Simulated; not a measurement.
Exchange energies: the exact (Fock) value of the Kohn-Sham orbitals and density-functional approximations, as 100 (|E| - |E exact|)/|E exact|, negative where the magnitude is too small. Species: Tc [Kr] 4d5 5s2; Cn [Rn] 5f14 6d10 7s2; Yb2+ [Xe] 4f14. Method: non-relativistic Kohn-Sham, exchange-only PBE, spin-polarised, spherical densities, point nucleus; computed with a radial shooting solver on a logarithmic mesh with Libxc functionals. Every spin shell is full or empty, so the densities are truly spherical. Functionals are evaluated on that one density, not self-consistently.

exact (hartree): Tc -124.246; Cn -595.188; Yb2+ -275.523
LDA: Tc -5.14; Cn -3.28; Yb2+ -3.80
B88: Tc +0.06; Cn +0.02; Yb2+ +0.34
RPBE: Tc -0.18; Cn -0.26; Yb2+ +0.05
PW86: Tc -0.07; Cn -0.52; Yb2+ -0.06
B86b: Tc +0.05; Cn -0.05; Yb2+ +0.28
APBE: Tc +0.38; Cn +0.15; Yb2+ +0.54
MS2: Tc -0.50; Cn -0.71; Yb2+ -0.41
TASK: Tc -2.34; Cn -1.62; Yb2+ -1.77

Timing: 3 timed runs behind this took 0.23 to 0.4 s of wall time each, on one thread (processor not recorded).
